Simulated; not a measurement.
Pu77+, 17 electrons, occupied as [Ne] 3s2 3p5 (the NIST ground configuration).

Method: scalar-relativistic Kohn-Sham, LB94 model potential, spin-polarised, spherical densities, finite nucleus; open shells are filled with parallel spins first (spin-orbit coupling, left out, can overturn this in heavy ions); Fermi nuclear charge, rms radius 5.8948 fm; computed with a radial shooting solver on a logarithmic mesh with Libxc functionals.

Energy parts (eV):
part                   energy
kinetic             742849.44
electron-nucleus  -1386010.44
Hartree              51079.08
(The LB94 potential has no energy functional, so no total or exchange-correlation energy is given.)

Orbitals (lengths in bohr, moments of r in powers of bohr; r(max) is where P^2 peaks):
| orbital | occ. | eigenvalue (eV) | <r> | r(max) | <1/r> |
|---|---|---|---|---|---|
| 1s up | 1 | -129542.8 | 0.01320 | 0.007809 | 127.6 |
| 1s down | 1 | -129542.5 | 0.01320 | 0.007809 | 127.6 |
| 2s up | 1 | -29940.97 | 0.05498 | 0.04652 | 30.34 |
| 2s down | 1 | -29938.64 | 0.05499 | 0.04653 | 30.33 |
| 2p up | 3 | -25917.88 | 0.05136 | 0.03992 | 25.07 |
| 2p down | 3 | -25914.26 | 0.05137 | 0.03993 | 25.06 |
| 3s up | 1 | -11850.56 | 0.1352 | 0.1276 | 11.88 |
| 3s down | 1 | -11842.62 | 0.1352 | 0.1276 | 11.88 |
| 3p up | 3 | -10701.35 | 0.1372 | 0.1292 | 10.40 |
| 3p down | 2 | -10693.53 | 0.1371 | 0.1292 | 10.41 |
| 3d up | 0 | -9923.716 | 0.1223 | 0.1033 | 9.657 |
| 3d down | 0 | -9919.778 | 0.1222 | 0.1032 | 9.664 |
| 4s up | 0 | -6267.809 | 0.2545 | 0.2566 | 6.197 |
| 4s down | 0 | -6263.362 | 0.2545 | 0.2567 | 6.195 |

The highest occupied level is 3p down at -10693.5 eV. For comparison, the ionisation energy in NIST's Atomic Spectra Database is 10390 eV (theoretical). In exact Kohn-Sham theory the highest level is minus the ionisation energy; the functional's error, spin-orbit coupling or QED terms that a run lacks, the filling of open shells and the uncertainty of a tabulated value can all part the two.

Cost: the run behind this took 0.27 s of wall time on one thread (processor not recorded).
